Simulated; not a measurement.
Values are calculated unless marked as measured or tabulated.
Species: Be3+. Configuration: 1s0.75 2s0.25 (fractional occupations, a model configuration). Code: a radial shooting solver on a logarithmic mesh with Libxc functionals. Model: scalar-relativistic Kohn-Sham, PBE, spin-polarised, spherical densities, finite nucleus; open shells are filled with parallel spins first; Fermi nuclear charge, rms radius 2.519 fm.

Radial electron density D(r) = 4 pi r^2 rho(r):

```
   r/bohr * D(r) (the largest magnitude, 1.68, reaches the edge; | marks zero)
  0.01385 |*
  0.01525 |*
  0.01679 | *
  0.01848 | *
  0.02034 | *
  0.02239 |  *
  0.02465 |  *
  0.02713 |   *
  0.02986 |    *
  0.03287 |     *
  0.03618 |      *
  0.03983 |       *
  0.04384 |        *
  0.04826 |          *
  0.05312 |           *
  0.05848 |             *
  0.06437 |                *
  0.07085 |                  *
  0.07799 |                     *
  0.08585 |                        *
   0.0945 |                           *
    0.104 |                              *
   0.1145 |                                  *
    0.126 |                                      *
   0.1387 |                                         *
   0.1527 |                                             *
   0.1681 |                                                *
   0.1851 |                                                  *
   0.2037 |                                                    *
   0.2242 |                                                      *
   0.2468 |                                                      *
   0.2739 |                                                     *
   0.3015 |                                                   *
   0.3318 |                                                *
   0.3653 |                                            *
   0.4021 |                                        *
   0.4426 |                                  *
   0.4872 |                             *
   0.5363 |                       *
   0.5903 |                  *
   0.6498 |              *
   0.7153 |           *
   0.7873 |        *
   0.8667 |      *
    0.954 |     *
     1.05 |     *
    1.156 |     *
    1.272 |     *
    1.401 |     *
    1.542 |     *
    1.697 |    *
    1.868 |   *
    2.056 |  *
    2.263 | *
    2.491 | *
    2.743 |*
    3.019 |*
    3.323 *
    3.658 *
    4.026 *
    4.432 *
    4.879 *
```

D(r) has 2 maxima, at r = 0.243, 1.25 bohr, and minima at 1.12 bohr, inside which lie 0.80 electrons.

The calculation behind this took 0.03 s (wall time) on one thread (processor not recorded).
